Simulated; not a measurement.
`C=C(F)[SiH3]` and `C=C(F)[SiH2]Cl` differ in one atom or group.

PBE0-D4/def2-TZVP geometries, multiplicity 1. Each molecule was computed in one conformer, which needn't be the lowest.

```
                                          property  `C=C(F)[SiH3]`
             HOMO energy (ωB97M-V/def2-TZVPP) / eV          -10.07
           HOMO–LUMO gap (ωB97M-V/def2-TZVPP) / eV           11.77
                 LUMO energy (PBE/def2-TZVPP) / eV           -1.40
                HOMO energy (PBE0/def2-TZVPP) / eV           -7.82
size of the dipole moment (ωB97M-V/def2-TZVPP) / D            1.33
               HOMO–LUMO gap (PBE/def2-TZVPP) / eV            5.20
```

**Question.** What does the change do to each property? (Best estimate.)

**Answer.** Computed: 
| property | `C=C(F)[SiH2]Cl` | shift |
| --- | --- | --- |
| HOMO energy (ωB97M-V/def2-TZVPP) / eV | -10.35 | -0.28 |
| HOMO–LUMO gap (ωB97M-V/def2-TZVPP) / eV | 11.50 | -0.27 |
| LUMO energy (PBE/def2-TZVPP) / eV | -1.86 | -0.46 |
| HOMO energy (PBE0/def2-TZVPP) / eV | -8.11 | -0.29 |
| size of the dipole moment (ωB97M-V/def2-TZVPP) / D | 2.03 | 0.70 |
| HOMO–LUMO gap (PBE/def2-TZVPP) / eV | 5.01 | -0.19 |

With PBE0 the HOMO falls by 0.29 eV and the LUMO falls by 0.49 eV, so the gap narrows by about 0.20 eV. PBE moves the HOMO by -0.27 eV and ωB97M-V by -0.28 eV. Dipoles are sizes alone; their direction can turn.

Positive LUMOs are unbound, so they and the gaps depend on the basis.

Wall times of runs on species here (9 atoms): PBE0-D4/def2-TZVPP single point (2 runs), 2.3 to 2.8 s each on 2 to 4 threads; B97M-V/def2-TZVPP single point, 7.5 s on 2 threads; PBE0-D4/def2-TZVP relaxation (2 runs), 22 to 30 s each on 2 to 4 threads; PBE0-D4/def2-TZVP vibrational analysis, 94 s on 2 threads. They ran on Arm Neoverse V1 or Arm Neoverse V2. The hosts were shared, so the times are rough. The program was a development build.
